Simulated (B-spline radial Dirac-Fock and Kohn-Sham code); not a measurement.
Bh¹⁰³⁺: eigenvalues, ΔSCF and the reference

System: Bh¹⁰³⁺, [He] 2s2 (predicted ground configuration).

The density-functional columns are spherical, spin-unpolarised Dirac-Kohn-Sham results without Breit or QED terms: −ε is minus the orbital energy of the initial state and ΔSCF the difference of two total energies. The reference in the last column comes from relaxed Dirac-Fock hole states (ΔSCF) with Breit and QED corrections and a finite nucleus. All numbers are from a B-spline atomic structure program, in eV; a selection of levels is shown. The Kohn-Sham columns are given as differences from the reference. For the 1s level of heavy atoms much of the gap between ΔSCF and the reference is the Breit and QED part, -1074.6 eV here; for other levels the error of the functional can be larger.

```csv
level,LDA −ε − DF,LDA ΔSCF − DF,Dirac-Fock
K (1s),-7.1,+1103.5,185569.3
L1 (2s),-72.9,+193.5,47803.9
```

Values without a named source are computed, but for edge energies of neutral atoms, which are taken from tables.
